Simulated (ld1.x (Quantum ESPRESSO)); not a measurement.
# Pu, TM semilocal: configuration errors across variants

- Element: plutonium (Pu)
- Generator: ld1.x (Quantum ESPRESSO) 7.5
- Type: norm-conserving Troullier–Martins (semilocal form)
- Functional: PBE
- Relativity: scalar-relativistic
- Frozen core: [Xe] 4f14 5d10
- Valence charge: 16
- Reference configuration: 5f6 6s2 6p6 6d0 7s0 7p0 (charge +2)
- Partial waves: 6s (bound): rc 2.15 bohr; 6d (bound, empty): rc 2.70 bohr; 5f (bound): rc 1.40 bohr; 6p (bound): rc 1.95 bohr
- Local potential: the p channel
- Core correction: none

All-electron excitation energies from the reference (eV): (1) 5f6 6s2 6p6 6d0 7s2 7p0 -18.047; (2) 5f6 6s2 6p6 6d0 7s1 7p0 -11.720; (3) 5f5 6s2 6p6 6d0 7s0 7p0 21.663; (4) 5f5 6s2 6p6 6d1 7s1 7p0 -9.296; (5) 5f5 6s2 6p6 6d0 7s2 7p0 -10.886; (6) 5f6 6s2 6p5 6d0 7s2 7p0 8.832; (7) 5f6 6s2 6p6 6d1 7s0 7p0 -9.522.

In the semilocal form every listed channel keeps its own potential, so the choice of the local channel does not act on these tests. It acts once the file is put into the separable form.

A semilocal file is local in each channel, so a ghost entry of none says nothing of the separable form that plane-wave codes build from it.

Tests that are not counted but printed errors over 1 eV. “wave 6s (bound): rc 2.15 bohr becomes 6s (bound): rc 2.84 bohr”: 5f6 6s2 6p6 6d0 7s2 7p0 (solver errors, printed error -15.1 eV). “all radii scaled by about 1.27 (s 2.72, p 2.46, d 3.42, f 1.78 bohr)”: 5f6 6s2 6p6 6d0 7s2 7p0 (solver errors, printed error +16.7 eV). “wave 6s (bound): rc 2.15 bohr becomes 6s (bound): rc 2.64 bohr”: 5f6 6s2 6p6 6d0 7s2 7p0 (pseudo-atom not self-consistent, printed error +13.6 eV).

1 further variants failed, have other tests or too few solved ones, and are left out.

A true bound ghost makes a file unfit for plane-wave use even where its test errors are small: the radial tests pick states by their node count and pass the ghost by. Where a test does run into it, the solver fails or the error is huge.

Errors AE − PS in meV (a dash: test not solved or not reliable):

```csv
change,(1),(2),(3),(4),(5),(6),(7),bound ghosts
base,+1679,+1111,+49,+1486,+3104,+2680,+1.5,none
wave 6s (bound): rc 2.15 bohr becomes 6s (bound): rc 2.84 bohr,–,+4407,+72,-5376,-11935,-12195,+1.9,s
"all radii scaled by about 1.27 (s 2.72, p 2.46, d 3.42, f 1.78 bohr)",–,+4101,+124,-5372,-11995,+9305,+2.2,s
core correction a·sin(br)/r model core inside 1.42 bohr,+1668,+1107,+41,+1468,+3069,+2650,-0.1,none
wave 6p (bound): rc 1.95 bohr becomes 6p (bound): rc 2.56 bohr,+1680,+1112,+105,+1510,+3123,+2691,+0.6,none
wave 6d (bound): rc 2.70 bohr becomes 6d (bound): rc 2.14 bohr,+1679,+1111,+49,+1483,+3104,+2680,+1.1,none
local potential the f channel,+1678,+1111,+49,+1486,+3104,+2680,+1.5,none
wave 6s (bound): rc 2.15 bohr becomes 6s (bound): rc 2.64 bohr,–,+3772,+69,+4713,+9442,+8581,+1.8,s
"all radii scaled by about 1.03 (s 2.22, p 2.02, d 2.80, f 1.44 bohr)",+2385,+1566,+61,+2080,+4287,+3751,+1.6,none
```

Q: Give the same row for: wave 5f (bound): rc 1.40 bohr becomes 5f (bound): rc 1.16 bohr.

A: +1677, +1111, +50, +1484, +3099, +2675, +1.4; bound ghosts: none.

Run times: 10 timed runs behind this needed 2.6 to 3.9 s of wall time each (median 2.6 s), on one thread (processor not recorded).
